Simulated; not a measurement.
`FC(F)(F)COB(Cl)Cl` and `FC(F)(F)C[O][GaH2]` differ in one atom or group.

PBE0-D4/def2-TZVP geometries, multiplicity 1. Each molecule was computed in one conformer, which needn't be the lowest.

Scalar relativity is left out up to krypton.

```csv
property,`FC(F)(F)COB(Cl)Cl`
HOMO–LUMO gap (PBE/def2-TZVPP) / eV,6.16
LUMO energy (PBE/def2-TZVPP) / eV,-1.61
HOMO–LUMO gap (PBE0/def2-TZVPP) / eV,8.59
HOMO energy (PBE0/def2-TZVPP) / eV,-9.23
zero-point energy (PBE0-D4/def2-TZVP) / kJ/mol,145.9
size of the dipole moment (B3LYP/def2-TZVPP) / D,1.97
```

Q: What does the change do to each property? (An estimate is asked.)

A: the program gave:
```csv
property,`FC(F)(F)C[O][GaH2]`,shift
HOMO–LUMO gap (PBE/def2-TZVPP) / eV,4.75,-1.41
LUMO energy (PBE/def2-TZVPP) / eV,-2.26,-0.65
HOMO–LUMO gap (PBE0/def2-TZVPP) / eV,7.07,-1.52
HOMO energy (PBE0/def2-TZVPP) / eV,-8.54,0.69
zero-point energy (PBE0-D4/def2-TZVP) / kJ/mol,160.5,14.6
size of the dipole moment (B3LYP/def2-TZVPP) / D,2.23,0.26
```

With PBE0 the HOMO rises by 0.69 eV and the LUMO falls by 0.83 eV, so the gap narrows by about 1.52 eV. PBE moves the HOMO by 0.76 eV and ωB97M-V by 0.60 eV. Dipoles are sizes alone; their direction can turn.

B3LYP here is the variant with VWN-RPA as its local correlation; programs differ in this.

Positive LUMOs are unbound, so they and the gaps depend on the basis.

Wall times of runs on species here (11 atoms): PBE0-D4/def2-TZVPP single point (2 runs), 4.5 to 12 s each on 4 threads, plus one NVIDIA H100 GPU for one of the runs; PBE0-D4/def2-TZVP vibrational analysis (2 runs), 2.2 to 4.6 min each on 4 threads, plus one NVIDIA H100 GPU for one of the runs. They ran on AMD EPYC 7R13 or Arm Neoverse V2. The hosts and some GPUs were shared with other jobs. The program was a development build.
